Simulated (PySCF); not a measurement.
Simulated absorption spectrum

C3H6F2O2Si.
Atom-mapped SMILES: `[O:1]=[C:2]([CH2:3][CH:4]([F:5])[F:6])[O:7][SiH3:8]` (hydrogens: H9, H10 on C3; H11 on C4; H12, H13, H14 on Si8)

Structure used (PBE0-D3(BJ)/def2-SVP), in Å, numbered top down from 1:
```
atom  x, y, z in Å
O1     0.4472   -0.5022   -0.8737
C2     0.1837   -0.1674    0.2551
C3    -1.1931   -0.2273    0.8580
C4    -2.2762   -0.1269   -0.1865
F5    -2.3200    1.1335   -0.6705
F6    -3.4748   -0.3964    0.3769
O7     1.1118    0.2667    1.1035
Si8    2.7322    0.3356    0.5143
H9    -1.2882   -1.1915    1.3832
H10   -1.3213    0.5673    1.6063
H11   -2.1126   -0.8157   -1.0313
H12    3.1977   -1.0297    0.1573
H13    3.4807    0.8600    1.6854
H14    2.8162    1.2748   -0.6333
```

The calculation used TDDFT CAM-B3LYP/def2-SVPD, vertical, gas phase, core orbitals frozen in the response (PySCF 2.14.0, density-fitted response routines).

Computed states:

```csv
state,E (eV),f
S1,5.92,0.0003
S2,7.90,0.010
S3,8.14,0.0060
S4,8.27,0.053
S5,8.29,0.070
S6,8.41,0.037
S7,8.79,0.042
S8,8.84,0.0042
S9,9.08,0.042
S10,9.25,0.033
```

Broadening: Gaussians 0.25 eV wide at half height, area fixed by f = 4.319×10⁻⁹ ∫ε dν̃. The cross-section is σ = 3.8235×10⁻²¹ ε cm², given in Mb (10⁻¹⁸ cm²). The width is an assumption, not a result. The curve ends short of the highest state used, and states not computed would add to its high-energy end.

(1) What does the envelope look like, and where are its maxima?

(2) Coming from long wavelengths, where does ε first pass 100 L mol⁻¹ cm⁻¹?

(3) Does any computed singlet lie in the visible range?

## Answers

(1) 
(E (eV), σ (Mb)): (5.54, 0.00), (5.68, 0.01), (5.81, 0.08), (5.95, 0.13), (6.08, 0.04), (6.22, 0.00), (6.35, 0.00), (6.49, 0.00), (6.62, 0.00), (6.76, 0.00), (6.89, 0.00), (7.03, 0.00), (7.16, 0.00), (7.30, 0.00), (7.43, 0.00), (7.57, 0.04), (7.70, 0.74), (7.84, 3.67), (7.97, 4.72), (8.11, 17.53), (8.24, 52.83), (8.38, 46.84), (8.51, 15.25), (8.65, 8.50)

Maxima: 210 nm (5.92 eV), ε about 37, made up of S1 (100%); 149 nm (8.30 eV), ε about 15000, made up of S4 (36%), S5 (49%) and S6 (14%) (ε in L mol⁻¹ cm⁻¹; maxima over ε = 5, shares over 10%). At its high-energy end, 8.65 eV, the curve is still rising (ε about 2200, from S6 and S7).

(2) At about 162 nm (7.67 eV), 1.75 eV above S1.

(3) No computed singlet lies in the visible range (380 to 750 nm); the lowest, at 210 nm, stands 2.65 eV above its violet end (3.26 eV).

All these states lie below the vertical ionisation energy of 11.13 eV (ΔSCF).

One conformer stands for the species.

Run time: the TDDFT CAM-B3LYP/def2-SVPD run behind this (14 atoms in its input) took 11 min on one thread of Intel Xeon at 2.5 GHz, with a peak memory of 1 GiB. The host was shared with other jobs, which can slow a run.
